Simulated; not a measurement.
Isomers of CH₇BOSi₂, relaxed with PBE0-D4/def2-TZVP; electronic energies, one conformer each and not always the lowest. Functionals use def2-TZVPP; CBS adds triple-zeta CCSD(T) − MP2 to the MP2 limit of def2-TZVPP and def2-QZVPP.

Problem. Order them by energy at frozen-core CCSD(T)/CBS, lowest first. (Best estimate.)
A. `B1C[SiH2][SiH2]O1`
B. `[SiH3]B1C[SiH2]O1`
C. `OB1[SiH2]C1[SiH3]`
D. `C[Si]1([SiH3])BO1`

Solution. A (0.0 kcal/mol), B (18.3 kcal/mol), D (39.1 kcal/mol), C (55.4 kcal/mol).

Problem. How do B3LYP-D4, PBE-D4, r2SCAN-D4, B3LYP place them (kcal/mol, against `B1C[SiH2][SiH2]O1`)? (Best estimate.)

Solution. Computed: 
```
             isomer  B3LYP-D4  PBE-D4  r2SCAN-D4  B3LYP
`C[Si]1([SiH3])BO1`      38.2    33.9       36.9   36.8
`[SiH3]B1C[SiH2]O1`      18.8    18.0       18.5   17.8
`OB1[SiH2]C1[SiH3]`      55.5    50.9       53.6   54.9
```

B3LYP here is the variant with VWN-RPA as its local correlation; programs differ in this.

Wall-clock times of runs on species here (12 atoms): PBE-D4/def2-TZVPP single point (4 runs), 2.4 to 3.2 s each; PBE0-D4/def2-TZVP vibrational analysis, 3.2 min. They ran on 4 threads of Arm Neoverse V1 or Arm Neoverse V2. The hosts were shared, so the times are rough. The program was a development build.
